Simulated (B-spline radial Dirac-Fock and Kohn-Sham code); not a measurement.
# X-ray scattering factor of Th²¹⁺

System: thorium as Th²¹⁺, configuration [Xe] 4f14 5d1.

Calculated with a radial atomic solver, using configuration-average Dirac-Fock orbitals. f₀ is the Fourier transform of the spherical electron density, S the Waller-Hartree incoherent function, and s = sin θ/λ. The electron scattering factor follows from the Mott-Bethe formula f_e = 0.023934 Å⁻¹·(Z − f₀)/s².

```
s (Å⁻¹)      f₀       S  f_e (Å)
      0  69.000   0.000        –
   0.05  68.806   0.169  202.904
    0.1  68.230   0.663   52.104
   0.15  67.293   1.449   24.155
    0.2  66.024   2.476   14.346
   0.25  64.465   3.686    9.779
    0.3  62.662   5.021    7.270
   0.35  60.667   6.432    5.731
    0.4  58.530   7.879    4.707
   0.45  56.303   9.335    3.983
    0.5  54.032  10.784    3.443
    0.6  49.511  13.625    2.692
    0.7  45.211  16.362    2.188
    0.8  41.265  18.954    1.823
    0.9  37.720  21.361    1.545
      1  34.565  23.561    1.327
    1.1  31.760  25.564    1.152
    1.2  29.260  27.406    1.010
    1.4  25.034  30.753    0.793
    1.6  21.684  33.807    0.639
    1.8  19.090  36.644    0.524
      2  17.129  39.291    0.436
    2.5  14.021  45.057    0.291
      3  11.943  49.441    0.208
    3.5  10.068  52.633    0.156
      4   8.393  55.039    0.122
      5   6.098  58.529    0.080
      6   4.984  60.959    0.057
```

f₀ starts at the number of electrons, 69, and has fallen to half at s ≈ 1.00 Å⁻¹. The sum of ⟨r²⟩ over the electrons is 10.56 bohr². For an ion f_e diverges as s goes to zero, because of the net charge.
